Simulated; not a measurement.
Values are calculated unless marked as measured or tabulated.
Th2+, configuration [Rn] 5f1 6d1 (the NIST ground configuration).

Level of theory: scalar-relativistic Kohn-Sham, PBE, spin-unpolarised, spherical densities, point nucleus (a radial shooting solver on a logarithmic mesh with Libxc functionals).

Energy parts (eV):
part                       energy
total                  -719658.02
kinetic                 839884.40
electron-nucleus      -1815126.80
Hartree                 267920.61
exchange-correlation    -12336.23

Orbitals (lengths in bohr, moments of r in powers of bohr):
orbital  occ.  eigenvalue (eV)      <r^2>      <r>   <1/r>
1s          2        -110072.7  0.0002779  0.01408   118.3
2s          2        -20417.84   0.004166  0.05918   27.85
2p          6        -17078.59   0.003689  0.05487   23.49
3s          2        -5123.428    0.02669   0.1527   10.28
3p          6        -4191.588    0.02843   0.1565   9.044
3d         10        -3358.305    0.02364   0.1422   8.413
4s          2        -1294.412     0.1240   0.3316   4.474
4p          6        -989.9146     0.1442   0.3565   3.953
4d         10        -674.9141     0.1581   0.3707   3.570
4f         14        -337.6385     0.1610   0.3703   3.220
5s          2        -291.5757     0.5436   0.6975   1.995
5p          6        -198.9740     0.6926   0.7857   1.722
5d         10         -99.5563     0.9875   0.9322   1.415
5f          1         -13.6958      3.400    1.653  0.8139
6s          2         -55.9483      2.681    1.550  0.8464
6p          6         -33.9640      4.037    1.897  0.6779
6d          1         -13.7414      9.399    2.869  0.4405

The highest occupied level is 5f at -13.696 eV. For comparison, the ionisation energy in NIST's Atomic Spectra Database is 18.32 eV (semi-empirical). In exact Kohn-Sham theory the highest level is minus the ionisation energy, but local and semilocal functionals leave it too shallow, through self-interaction and a potential that decays too fast; potentials with the right tail come closer. Summed over all electrons, <r^2> = 62.94 bohr^2, which gives a Langevin (diamagnetic) susceptibility term of -49.9 x 10^-6 cm^3/mol. The density falls to 0.001 e/bohr^3 at r = 4.14 bohr.

Beside tabulated values, note that spin-unpolarised runs miss the spin-polarisation part of the exchange energy of open shells, and scalar-relativistic runs lack spin-orbit coupling.

Time and hardware: the calculation behind this took 0.21 s on one thread (processor not recorded).
